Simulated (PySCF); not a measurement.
C6H3ClF3 (charge -1).
SMILES with atom numbers: `[C-:1]#[C:2][C@@H:3]([C:4](=[CH2:5])[Cl:6])[C:7]([F:8])([F:9])[F:10]` (hydrogens: H11 on C3; H12, H13 on C5)

The geometry is computed with GFN2-xTB (gas phase).

Problem. List the bond lengths, angles and torsions at this level.

Solution. 
```csv
bond,length (Å),order
C1≡C2,1.220,triple
C2–C3,1.508,single
C3–C4,1.484,single
C4=C5,1.332,double
C4–Cl6,1.748,single
C3–C7,1.513,single
C7–F8,1.374,single
"C7–F9, C7–F10",1.345,single
C3–H11,1.101,single
C5–H12,1.076,single
C5–H13,1.074,single
```

Bonds in one row agree within 0.01 Å and their mean is given. Orders are formal, as drawn. A selection of angles:
```csv
angle,degrees
C1–C2–C3,176.3
C2–C3–C4,108.9
C2–C3–C7,109.3
C2–C3–H11,110.4
C4–C3–C7,111.9
C4–C3–H11,110.6
C7–C3–H11,105.6
C3–C4–C5,127.5
C3–C4–Cl6,114.3
C5–C4–Cl6,118.0
C4–C5–H12,121.9
C4–C5–H13,120.4
H12–C5–H13,117.6
C3–C7–F8,113.1
C3–C7–F9,116.1
C3–C7–F10,112.4
F8–C7–F9,104.3
F9–C7–F10,105.8
```

Torsions: C2–C3–C4–C5 72° (synclinal); C2–C3–C7–F8 -173° (antiperiplanar).

The 3 C–F bonds span 1.341 Å (C7–F9, drawn single) to 1.374 Å (C7–F8, drawn single), a spread of 0.033 Å. C4 (vinylic C–Cl carbon) is planar (angles 127.5°, 118.0° and 114.3°, sum 359.7°, 0.04 Å off the plane of its three neighbours). C5 (terminal =CH2 carbon) is planar (angles 121.9°, 120.4° and 117.6°, sum 360.0°, 0.01 Å off the plane of its three neighbours). Of the pairs four or more bonds apart, F9···H13 is among the closest relative to their van der Waals radii: 2.41 Å, 90 % of the sum of Bondi's values. The 5 C–C bonds span 1.220 Å (C1≡C2, drawn triple) to 1.513 Å (C3–C7, drawn single), a spread of 0.293 Å.

Point group: C1 (no symmetry element, even within 0.4 Å). No GFN2-xTB frequencies stand behind this structure, so it isn't proved a minimum.

One conformer stands for the species.

Cost: the TDDFT PBE0/def2-SVPD run behind this (13 atoms in its input) took 51 s of wall time on one thread of Arm Neoverse V1, with a peak memory of 0.95 GiB. The host was shared with other jobs, which can slow a run.
